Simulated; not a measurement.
Relaxation path of Hf3O (start arrangement: zigzag chain, atoms in the order O-Hf-Hf-Hf). Level of theory: PBE0-D3(BJ)/def2-TZVP with def2 ECPs, restricted.

```xyz
4

O     -0.7657     0.0000    -3.9967
Hf     0.7657     0.0000    -1.3322
Hf    -0.7657     0.0000     1.3322
Hf     0.7657     0.0000     3.9967
```
Charge 0, spin multiplicity 1.

Energy above the end point at the optimiser's evaluations (trial steps that it rejected included):

```
evaluation | kcal/mol
        1 | ############################## 290.40
        4 | ############### 144.28
        6 | ######### 86.98
        9 | ######## 79.73
       12 | ####### 63.60
       15 | ##### 47.59
       17 | #### 40.24
       20 | ### 30.61
       23 | # 7.77
       26 |  0.05
       28 |  0.00
       31 |  0.00
```

Distances along the way (Å):

| evaluation | O1–Hf2 | O1–Hf3 | Hf2–Hf4 |
|---|---|---|---|
| 1 | 3.07 | 5.33 | 5.33 |
| 7 | 1.74 | 4.51 | 5.21 |
| 13 | 1.76 | 3.71 | 3.49 |
| 19 | 1.79 | 3.21 | 3.01 |
| 25 | 1.95 | 1.93 | 2.74 |
| 31 | 1.93 | 1.93 | 2.78 |

Outcome: the atoms rearrange to a network that is three-dimensional, 5 bonds (1 Hf with 2 neighbours, 2 Hf with 3 neighbours, 1 O with 2 neighbours); minimum (Cs). The run left the plane of its flat start without a push: numerical noise or an electronic solution of lower symmetry broke it. Spin–orbit coupling is left out, which matters for heavy atoms. The multiplicity was held at 1; other spin states were not compared, and one may lie lower.
